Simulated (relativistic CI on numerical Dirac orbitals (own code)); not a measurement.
## Calculated levels, Md XXII

These numbers are calculated, not measured: Dirac-Coulomb-Breit CI, orbitals from a KLI potential per configuration, model QED, unscaled Slater integrals (own radial code, finite nucleus).

CI space (outside the closed core [Kr] 4d10 4f14 5s2): 5p6.5d10.6s2, 5p6.5d10.6s.5f, 5p6.5d10.6s.6p, 5p6.5d10.6s.6d, 5p6.5d9.6s2.5f, 5p6.5d10.5f.6d, 5p6.5d10.6s.6f, 5p6.5d10.5f.5g, 5p6.5d10.6p.6d, 5p6.5d10.6s.6g, 5p6.5d10.6s.5g, 5p6.5d10.5g.6p, 5p6.5d10.6s.7s, 5p6.5d9.6s2.5g, 5p5.5d10.6s2.5f, 5p6.5d9.6s2.6p, 5p6.5d10.5f.6g, 5p6.5d10.6s.7p, 5p6.5d10.6p.6g, 5p6.5d10.5f2, 5p6.5d9.5f3, 5p6.5d10.6p2, 5p6.5d9.5f.6p2, 5p6.5d10.5f.6p, 5p6.5d9.5f2.6p, 5p6.5d10.6d2, 5p6.5d9.5f.6d2, 5p6.5d10.5g2, 5p6.5d9.5f.5g2, 5p6.5d10.5f.6f, 5p6.5d9.5f2.6f. Double excitations out of closed p, d and f shells are left out; levels of such configurations are missing from the list, as are those of other unlisted configurations, and high levels can miss mixing partners. Some configurations lack a partner that the ground configuration has and come out too high, among them 5p6.5d9.6s2.5g, 5p5.5d10.6s2.5f, 5p6.5d9.6s2.6p.

| No. | Configuration | Term | J | E (eV) | % | Landé g | Lifetime (s) | jj configuration (%) |
| --- | --- | --- | --- | --- | --- | --- | --- | --- |
| 1 | 5p6.5d10.6s2 | 1S | 0 | 0.000 | 99 |  |  | closed (99) |
| 2 | 5p6.5d10.6s.5f | 3F° | 2 | 11.664 | 99 | 0.664 | 6.24e+07 | 6s 5f5/2 (99) |
| 3 | 5p6.5d10.6s.5f | 3F° | 3 | 12.206 | 76 | 1.062 | 6.10e-01 | 6s 5f5/2 (95) |
| 4 | 5p6.5d10.6s.5f | 3F° | 4 | 15.215 | 99 | 1.249 | 4.52e-03 | 6s 5f7/2 (99) |
| 5 | 5p6.5d10.6s.5f | 1F° | 3 | 16.403 | 76 | 1.018 | 2.83e-03 | 6s 5f7/2 (95) |
| 6 | 5p6.5d10.5f2 | 3H | 4 | 27.599 | 83 | 0.835 | 2.73e-06 | 5f5/2^2 (99) |
| 7 | 5p6.5d10.5f2 | 3F | 2 | 29.057 | 79 | 0.743 | 1.88e-07 | 5f5/2^2 (92) |
| 8 | 5p6.5d10.6s.6p | 3P° | 0 | 29.750 | 100 |  | 4.95e-04 | 6s 6p1/2 (100) |
| 9 | 5p6.5d10.5f2 | 3H | 5 | 30.885 | 100 | 1.032 | 2.32e-03 | 5f5/2 5f7/2 (100) |
| 10 | 5p6.5d10.5f2 | 1G | 4 | 31.700 | 46 | 1.071 | 1.96e-07 | 5f5/2 5f7/2 (99) |
| 11 | 5p6.5d10.5f2 | 3F | 3 | 31.784 | 100 | 1.082 | 3.82e-07 | 5f5/2 5f7/2 (100) |
| 12 | 5p6.5d10.6s.6p | 3P° | 1 | 31.948 | 73 | 1.366 | 2.53e-10 | 6s 6p1/2 (98) |
| 13 | 5p6.5d10.5f2 | 3H | 6 | 33.267 | 79 | 1.131 | 7.91e-03 | 5f5/2 5f7/2 (57) |
| 14 | 5p6.5d10.5f2 | 3P | 0 | 33.267 | 85 |  | 5.61e-04 | 5f5/2^2 (90) |
| 15 | 5p6.5d10.5f2 | 3P | 2 | 34.151 | 42 | 1.155 | 3.54e-07 | 5f5/2 5f7/2 (89) |
| 16 | 5p6.5d10.5f2 | 3P | 1 | 35.245 | 100 | 1.499 | 1.09e-04 | 5f5/2 5f7/2 (100) |
| 17 | 5p6.5d10.5f2 | 3F | 4 | 35.380 | 58 | 1.139 | 3.83e-07 | 5f7/2^2 (100) |
| 18 | 5p6.5d10.5f2 | 1I | 6 | 36.309 | 79 | 1.033 | 2.16e-03 | 5f7/2^2 (57) |
| 19 | 5p6.5d10.5f2 | 3P | 2 | 38.018 | 56 | 1.264 | 7.78e-08 | 5f7/2^2 (95) |
| 20 | 5p6.5d10.5f2 | 1S | 0 | 42.963 | 84 |  | 9.55e-07 | 5f7/2^2 (90) |
| 21 | 5p6.5d10.5f.6p | 3G | 3 | 48.124 | 72 | 0.826 | 7.61e-11 | 5f5/2 6p1/2 (100) |
| 22 | 5p6.5d10.5f.6p | 3F | 2 | 49.714 | 49 | 0.870 | 6.54e-11 | 5f5/2 6p1/2 (99) |
| 23 | 5p6.5d10.5f.6p | 3D | 3 | 52.502 | 51 | 1.191 | 6.70e-11 | 5f7/2 6p1/2 (100) |
| 24 | 5p6.5d10.5f.6p | 3G | 4 | 52.813 | 43 | 1.087 | 7.20e-11 | 5f7/2 6p1/2 (99) |
| 25 | 5p6.5d10.6s.6p | 3P° | 2 | 67.502 | 99 | 1.500 | 2.73e-07 | 6s 6p3/2 (99) |
| 26 | 5p6.5d10.6s.6p | 1P° | 1 | 71.612 | 72 | 1.132 | 7.82e-12 | 6s 6p3/2 (97) |
| 27 | 5p6.5d10.6p2 | 3P | 0 | 72.043 | 70 |  | 2.49e-11 | 6p1/2^2 (99) |
| 28 | 5p6.5d10.5f.6p | 3F | 3 | 84.494 | 44 | 0.978 | 8.99e-12 | 5f5/2 6p3/2 (99) |
| 29 | 5p6.5d10.5f.6p | 3F | 2 | 85.752 | 47 | 0.907 | 8.48e-12 | 5f5/2 6p3/2 (100) |
| 30 | 5p6.5d10.5f.6p | 3G | 4 | 85.988 | 57 | 1.075 | 9.38e-12 | 5f5/2 6p3/2 (91) |
| 31 | 5p6.5d10.5f.6p | 3D | 1 | 87.026 | 100 | 0.496 | 8.18e-12 | 5f5/2 6p3/2 (100) |
| 32 | 5p6.5d10.5f.6p | 3F | 4 | 88.903 | 54 | 1.133 | 9.22e-12 | 5f7/2 6p3/2 (91) |
| 33 | 5p6.5d10.5f.6p | 3D | 3 | 88.905 | 46 | 1.165 | 8.61e-12 | 5f7/2 6p3/2 (99) |
| 34 | 5p6.5d10.5f.6p | 3G | 5 | 89.030 | 100 | 1.199 | 9.47e-12 | 5f7/2 6p3/2 (100) |
| 35 | 5p6.5d10.5f.6p | 1D | 2 | 91.211 | 57 | 1.051 | 8.45e-12 | 5f7/2 6p3/2 (99) |
| 36 | 5p6.5d10.6p2 | 3P | 1 | 106.556 | 100 | 1.500 | 6.54e-12 | 6p1/2 6p3/2 (100) |
| 37 | 5p6.5d10.6p2 | 1D | 2 | 107.133 | 62 | 1.161 | 1.16e-11 | 6p1/2 6p3/2 (94) |
| 38 | 5p6.5d10.6s.6d | 3D | 1 | 124.126 | 100 | 0.498 | 2.10e-12 | 6s 6d3/2 (100) |
| 39 | 5p6.5d10.6s.6d | 3D | 2 | 125.199 | 80 | 1.142 | 2.02e-12 | 6s 6d3/2 (92) |
| 40 | 5p6.5d10.6s.6d | 3D | 3 | 130.567 | 100 | 1.333 | 3.42e-12 | 6s 6d5/2 (100) |
| 41 | 5p6.5d10.6s.6d | 1D | 2 | 132.678 | 68 | 1.090 | 3.38e-12 | 6s 6d5/2 (85) |
| 42 | 5p6.5d10.5f.6d | 3F° | 2 | 135.925 | 62 | 0.809 | 3.53e-12 | 5f5/2 6d3/2 (98) |
| 43 | 5p6.5d10.5f.6d | 3H° | 4 | 136.000 | 73 | 0.856 | 4.40e-12 | 5f5/2 6d3/2 (97) |
| 44 | 5p6.5d10.5f.6d | 3G° | 3 | 136.020 | 75 | 0.817 | 2.80e-12 | 5f5/2 6d3/2 (98) |
| 45 | 5p6.5d10.5f.6d | 3D° | 1 | 138.177 | 57 | 0.782 | 3.47e-12 | 5f5/2 6d3/2 (95) |

Energies count from the lowest computed level; ° marks odd parity; lifetimes are radiative, by E1, M1, E2, M2, E3 decay to levels of this space only. Filled j subshells are mostly left out of the jj labels.

The mean weight of the leading LS term, summed over parents, in these 45 levels is 74 %, and that of the leading jj configuration (from the same eigenvectors) 95 %, so jj coupling describes them better and the LS labels are nominal.

At this charge transitions that keep the count of f electrons are usually good to a few per cent. Terms inside the open d or f shell come out 10 to 20 % too wide with unscaled integrals. Levels that differ in their count of f electrons can be misplaced by several ten thousand cm⁻¹, since the correlation energy of f electrons is missing or only estimated; rates across such gaps can be off by orders of magnitude.

LS names give the leading component of a level, which can be under half, so a name can repeat, a term be missing and a line seem to break the LS rules.

Cost: the run behind this took 8.3 s on one thread of Intel Xeon 6975P-C (Granite Rapids). The host was shared with other jobs, which can slow a run.
